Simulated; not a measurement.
Cartesian coordinates in Å:
```
C 1.3777 -0.2061 -0.7686
Sn -0.2049 0.3865 0.5113
O -1.7045 1.1710 -0.4922
O -0.8494 -1.3140 1.2617
H 2.2547 -0.4714 -0.1785
H 1.6309 0.6057 -1.4500
H 1.0562 -1.0768 -1.3399
H 0.0775 1.5347 1.7390
H -2.0603 0.5814 -1.1609
H -1.5779 -1.2110 1.8779
```

The species carries charge 0 and has multiplicity 1. Sn: def2 effective core potential.

(1) List the ωB97M-V/def2-TZVPP orbital energies in eV. (Estimate.)

Answers

(1) The program gave: Occupied: -525.50, -525.48, -281.64, -143.09, -97.70, -97.68, -97.63, -31.96, -31.66, -31.31, -31.22, -31.21, -29.40, -28.79, -22.37, -17.23, -15.64, -14.28, -14.14, -13.83, -12.22, -12.07, -11.06, -10.87, -10.56. Lowest empty: 1.49, 1.62, 1.84, 2.88, 3.27, 4.02, 4.42, 4.68.

Wall time of a run on this molecule (10 atoms): wB97M-V/def2-TZVPP single point, 12 s. It ran on 2 threads of AMD EPYC 7R13. The host was shared, so the time is rough. The program was a development build.
